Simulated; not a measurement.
Reactions of ClF₂ISi, SMILES `F[Si](F)(Cl)I`.

Isolated molecules relaxed with PBE0-D4/def2-TZVP; ΔE leaves out vibrations. CCSD(T)/CBS adds triple-zeta CCSD(T) − MP2 to the extrapolated MP2 energy (def2 sets, frozen cores). This one scheme is used for every species. DFT in def2-TZVPP. def2 core potentials past Kr. For Ge, I outer-core shells are correlated without core-valence functions, which leaves a few kJ/mol of doubt a bond. Scalar relativity is left out up to krypton. Each species was taken in one conformer, which may not be the lowest.

```
                                                             reaction  PBE0-D4 (eV)  r2SCAN-D4 (eV)  ωB97X-V (eV)  CCSD(T)/CBS(def2) (eV)
                         `F[Si](F)(Cl)I` + CH₄ → `C[Si](F)(F)I` + HCl          0.84            0.88          0.84                    0.84
                           `F[Si](F)(Cl)I` + H₂ → `F[SiH](Cl)I` + H–F          1.19            1.35          1.27                    1.24
`F[Si](F)(Cl)I` + `[SH][GeH2][Cl]` → `F[Si](F)(Cl)[S][GeH2][Cl]` + HI          0.09            0.10          0.09                    0.12
                            `F[Si](F)(Cl)I` + H₂ → `F[SiH](F)Cl` + HI          0.56            0.58          0.49                    0.55
                          `F[Si](F)(Cl)I` + HI → `F[Si](F)(I)I` + HCl          0.17            0.21          0.22                    0.17
                   `F[Si](F)(Cl)I` + GeH₄ → `F[Si](F)(Cl)[GeH3]` + HI          0.61            0.65          0.63                    0.66
```

Largest T1 diagnostic: 0.012, for `F[Si](F)(Cl)[GeH3]`.

Wall times of runs on species here (2 to 9 atoms): PBE0-D4/def2-TZVPP single point (14 runs), 0.05 to 3.8 s each on 2 to 4 threads, plus one NVIDIA H100 GPU for one of the runs; PBE0-D4/def2-TZVP vibrational analysis (13 runs), 0.15 s to 3 min each on 2 to 4 threads. They ran on various AMD EPYC and Arm Neoverse processors (where recorded). Some hosts and some GPUs were shared with other jobs. The program was a development build.
